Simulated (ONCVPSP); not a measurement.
## Ce (Z = 58): what ONCVPSP 4.0.1 does with a changed input

Command:

```bash
oncvpspr.x < Ce.dat > Ce.out
```

Input:

```
# ATOM AND REFERENCE CONFIGURATION
# atsym  z   nc   nv     iexc    psfile
  Ce 58.00    9    5  -106131      upf
#
#   n    l    f
    1    0    2.00
    2    0    2.00
    2    1    6.00
    3    0    2.00
    3    1    6.00
    3    2   10.00
    4    0    2.00
    4    1    6.00
    4    2   10.00
    4    3    1.00
    5    0    2.00
    5    1    6.00
    5    2    1.00
    6    0    2.00
#
# PSEUDOPOTENTIAL AND OPTIMIZATION
# lmax
    3
#
#   l,   rc,      ep,       ncon, nbas, qcut
    0    2.95    0.00    4    7    4.90
    1    2.55    0.00    4    8    5.80
    2    4.00    0.00    4    9    3.30
    3    1.90    0.00    4    5   10.10
#
# LOCAL POTENTIAL
# lloc, lpopt,  rc(5),   dvloc0
    3    5    1.90    0.00
#
# VANDERBILT-KLEINMAN-BYLANDER PROJECTORs
# l, nproj, debl
    0    3    0.70
    1    2    0.70
    2    2    3.50
    3    0    0.50
#
# MODEL CORE CHARGE
# icmod, fcfact, rcfact
    0    0.00    0.00
#
# LOG DERIVATIVE ANALYSIS
# epsh1, epsh2, depsh
   -3.00    5.00    0.02
#
# OUTPUT GRID
# rlmax, drl
    6.00    0.01
#
# TEST CONFIGURATIONS
# ncnf
    4
# nvcnf
#   n    l    f
    5
    4    3    1.00
    5    0    2.00
    5    1    6.00
    5    2    1.00
    6    0    1.00
#
    5
    4    3    1.00
    5    0    2.00
    5    1    6.00
    5    2    1.00
    6    0    0.00
#
    5
    4    3    1.00
    5    0    2.00
    5    1    6.00
    5    2    0.00
    6    0    0.00
#
    6
    4    3    1.00
    5    0    2.00
    5    1    6.00
    5    2    1.00
    6    0    0.00
    6    1    1.00
#
```

This is an input that runs to its end, with one change: nbas of l = 3 set to 5. The unchanged file is no sound one. Note: ghosts flagged at negative energy: s at -80.9 eV, p3/2 at -35.6 eV, p1/2 at -29.2 eV; GHOST(+) flagged for d5/2 at 98.5 eV, d3/2 at 98.6 eV, d3/2 at 556.8 eV. A true bound ghost makes a file unfit for plane-wave use.

Task: How does the run end?

Result: The program refuses the input: "test_data: must have ncon+2 <= nbas <= ncon+5, l= 3".

```
ONCVPSP  (Optimized Norm-Conservinng Vanderbilt PSeudopotential)
relativistic version 4.0.1

test_data: must have ncon+2 <= nbas <= ncon+5, l=   3
ERROR: test_data found   1 ERROR; stopping
```
